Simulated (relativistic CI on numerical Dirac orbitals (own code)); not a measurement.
Method of calculation: Dirac-Coulomb-Breit CI, KLI orbitals optimised for each configuration, a model potential for QED, unscaled Slater integrals (own radial code, finite nucleus).

CI space (outside the closed core [Ar] 3d10): 4s2 4p6 4d10 4f, 4s2 4p6 4d9 4f2, 4s2 4p6 4d10 5s, 4s2 4p5 4d10 4f2, 4s2 4p6 4d10 5p, 4s2 4p6 4d9 4f 5s, 4s 4p6 4d10 4f2, 4s2 4p6 4d10 5d, 4s2 4p6 4d9 4f 5p, 4s2 4p6 4d10 5f, 4s2 4p6 4d10 5g, 4s2 4p5 4d10 4f 5s, 4s2 4p6 4d10 6s, 4s2 4p6 4d9 4f 5f, 4s2 4p6 4d10 6p, 4s2 4p6 4d10 6d, 4s2 4p6 4d10 6f, 4s 4p6 4d10 5s2, 4s2 4p5 4d10 4f 5d, 4s2 4p6 4d10 7s. Double excitations out of closed p, d and f shells are left out; levels of such configurations are missing from the list, as are those of other unlisted configurations, and high levels can miss mixing partners.

At this charge energies of transitions that change n are usually good to better than 1 %, and those within a shell (Δn = 0) to a few per cent.

Outline of the computed level scheme of Ts LXXI. Lowest level of each configuration: 4s2 4p6 4d10 4f 2F°_5/2 at 0.000 eV; 4s2 4p6 4d9 4f2 4G_5/2 at 409.590 eV.

Some strong electric-dipole decays among the lowest 45 levels: 4s2 4p6 4d9 4f2 2D_3/2 → 4s2 4p6 4d10 4f 2F°_5/2 (3.2e+12 s⁻¹); 4s2 4p6 4d9 4f2 4G_5/2 → 4s2 4p6 4d10 4f 2F°_5/2 (2.4e+12 s⁻¹); 4s2 4p6 4d9 4f2 4G_9/2 → 4s2 4p6 4d10 4f 2F°_7/2 (2.4e+10 s⁻¹); 4s2 4p6 4d9 4f2 4F_5/2 → 4s2 4p6 4d10 4f 2F°_5/2 (2.0e+10 s⁻¹); 4s2 4p6 4d9 4f2 4P_3/2 → 4s2 4p6 4d10 4f 2F°_5/2 (1.9e+10 s⁻¹); 4s2 4p6 4d9 4f2 4F_3/2 → 4s2 4p6 4d10 4f 2F°_5/2 (1.8e+10 s⁻¹); 4s2 4p6 4d9 4f2 2D_5/2 → 4s2 4p6 4d10 4f 2F°_5/2 (1.6e+10 s⁻¹); 4s2 4p6 4d9 4f2 4G_7/2 → 4s2 4p6 4d10 4f 2F°_5/2 (1.5e+10 s⁻¹).

LS names give the leading component of a level, which can be under half, so a name can repeat, a term be missing and a line seem to break the LS rules.

Timing: the calculation behind this needed 1.6 s on one thread of Arm Neoverse V2. The host was shared with other jobs, which can slow a run.
